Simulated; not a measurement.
# Ligand exchange: C2H2ClF + HI → C2H2FI + HCl

Species: C2H2ClF (fluorochloroethylene) `C=C(F)Cl`, singlet; HI, singlet; C2H2FI `C=C(F)I`, singlet; HCl (hydrogen chloride), singlet. The partners trade Cl for I: C–Cl and H–I bonds give way to C–I and H–Cl.

Shapes, held fixed at every level: PBE0-D4/def2-TZVP. Programs: an electronic-structure code. The zero-point and thermal change to 298 K, harmonic and unscaled (PBE0-D4/def2-TZVP), is +1.9 kJ/mol.

(1) Estimate ΔH(298 K) of this reaction.

Answers

(1) The highest level, CCSD(T)/def2-TZVPP, gives ΔH(298 K) = -4.9 kJ/mol; the levels span -4.9 to +9.8. They disagree on the sign: 5 of 8 are positive. The column of differences is taken from that level and isn't an error. No measured value is set beside it here. For atoms past krypton def2 sets carry core potentials with scalar relativity. Correlated rows may include outer-core shells of I, which these sets cover unevenly. Core time is wall time times threads, on shared x86 and Arm servers, and rough.

```csv
level,kind,ΔH(298 K) (kJ/mol),less CCSD(T)/def2-TZVPP,core time (sum over the molecules)
SPW92/def2-TZVPP,LDA,+5.7,+10.6,5.6 s
PBE-D4/def2-TZVPP,GGA,-1.4,+3.5,9.9 s
r2SCAN-D4/def2-TZVPP,meta-GGA,+0.6,+5.5,18 s
B3LYP-D4/def2-TZVPP,global hybrid,-2.4,+2.5,15 s
PBE0-D4/def2-TZVPP,global hybrid,+0.7,+5.6,12 s
CCSD(T)/def2-SVP,coupled cluster or CI,+8.8,+13.7,13 s
CCSD/def2-SVP,coupled cluster or CI,+9.8,+14.7,–
CCSD(T)/def2-TZVPP,coupled cluster or CI,-4.9,0.0,2.3 min
```

Cost: 32 timed runs behind this (inputs of 2 to 6 atoms) needed 0.1 to 73 s of wall time each (median 1.5 s), on 2 threads (processor not recorded). Among them: PBE-D4/def2-TZVPP single point (4 runs), 0.25 to 2.6 s each; B3LYP-D4/def2-TZVPP single point (4 runs), 0.25 to 4.5 s each; r2SCAN-D4/def2-TZVPP single point (4 runs), 0.6 to 4.4 s each; PBE0-D4/def2-TZVP vibrational analysis (4 runs), 1.5 to 73 s each. Each time covers all that its run computed. The program was a development build.
